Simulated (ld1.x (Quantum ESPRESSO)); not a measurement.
# Scattering properties, TM potential for americium

- Element: Am (Z = 95)
- Generator: ld1.x (Quantum ESPRESSO) 7.5
- Type: norm-conserving Troullier–Martins (Kleinman–Bylander form)
- Functional: LDA (PZ)
- Relativity: scalar-relativistic
- Frozen core: [Xe] 4f14 5d10
- Valence charge: 17
- Reference configuration: 5f6 6s2 6p6 6d0 7s0 7p0 (charge +3)
- Partial waves: 6s (bound): rc 1.80 bohr; 6p (bound): rc 1.80 bohr; 5f (bound): rc 1.45 bohr; 6d (bound, empty): rc 2.95 bohr
- Local potential: the d channel
- Core correction: none

The phase is arctan(r·u′/u) with u = r·R(r), unwrapped; energies in Ry, scanned from -8 to 5 Ry. A pole is an energy at which the radial function vanishes at the test radius. The pseudo phase is shifted by a multiple of π to meet the all-electron one at the reference energy, and phase errors are pseudo minus all-electron; the curves can meet again beyond the range given. Levels narrower than the energy grid can be missing from the lists of poles. n/a: not evaluated, since a narrow level or a reset projector energy made the automatic matching unsafe.

```json
{"channel": "s", "radius (bohr)": "3.21", "reference energy (Ry)": "-5.74", "poles, all-electron": "-0.09", "poles, pseudo": "-1.12, 2.25", "unbroken range about the reference energy with phases within 0.05 rad": "n/a", "phase error 1 Ry above the reference energy (rad)": "n/a"}
{"channel": "p", "radius (bohr)": "3.21", "reference energy (Ry)": "-3.60", "poles, all-electron": "-3.50, 1.52", "poles, pseudo": "-3.50, 1.11", "unbroken range about the reference energy with phases within 0.05 rad": "below -1.4", "phase error 1 Ry above the reference energy (rad)": "-0.002"}
{"channel": "d", "radius (bohr)": "3.21", "reference energy (Ry)": "-1.70", "poles, all-electron": "-1.16, 3.94", "poles, pseudo": "-1.16, 3.48", "unbroken range about the reference energy with phases within 0.05 rad": "below 0.4", "phase error 1 Ry above the reference energy (rad)": "-0.004"}
{"channel": "f", "radius (bohr)": "3.21", "reference energy (Ry)": "-2.19", "poles, all-electron": "-2.15, 1.59", "poles, pseudo": "-2.15, 1.98", "unbroken range about the reference energy with phases within 0.05 rad": "below -0.6", "phase error 1 Ry above the reference energy (rad)": "+0.008"}
```

Phases in the p channel:

```
E (Ry)  all-electron  pseudo
 -8.00         1.441   1.441
 -7.76         1.438   1.438
 -7.52         1.435   1.435
 -7.28         1.432   1.432
 -7.04         1.429   1.429
 -6.80         1.425   1.425
 -6.56         1.421   1.421
 -6.32         1.416   1.416
 -6.08         1.411   1.411
 -5.84         1.405   1.405
 -5.60         1.398   1.398
 -5.36         1.391   1.390
 -5.12         1.381   1.381
 -4.88         1.370   1.370
 -4.64         1.355   1.355
 -4.40         1.333   1.333
 -4.16         1.297   1.296
 -3.92         1.200   1.199
 -3.68        -0.370  -0.373
 -3.44        -1.625  -1.625
 -3.20        -1.720  -1.721
 -2.96        -1.765  -1.766
 -2.72        -1.800  -1.802
 -2.48        -1.835  -1.838
 -2.24        -1.876  -1.881
 -2.00        -1.929  -1.937
 -1.76        -2.002  -2.017
 -1.52        -2.116  -2.145
 -1.28        -2.315  -2.381
 -1.04        -2.704  -2.864
 -0.80        -3.365  -3.592
 -0.56        -3.942  -4.092
 -0.32        -4.245  -4.337
 -0.08        -4.405  -4.469
  0.16        -4.501  -4.551
  0.40        -4.564  -4.607
  0.64        -4.610  -4.650
  0.88        -4.645  -4.684
  1.12        -4.674  -4.713
  1.36        -4.698  -4.740
  1.60        -4.719  -4.767
  1.84        -4.739  -4.795
  2.08        -4.758  -4.825
  2.32        -4.776  -4.864
  2.56        -4.795  -4.915
  2.80        -4.816  -4.996
  3.04        -4.839  -5.148
  3.28        -4.867  -5.540
  3.52        -4.901  -6.601
  3.76        -4.946  -7.311
  4.00        -5.010  -7.545
  4.24        -5.110  -7.652
  4.48        -5.293  -7.713
  4.72        -5.688  -7.754
  4.96        -6.457  -7.784
```

Timing: the calculation behind this needed 3.3 s of wall time on one thread (processor not recorded).
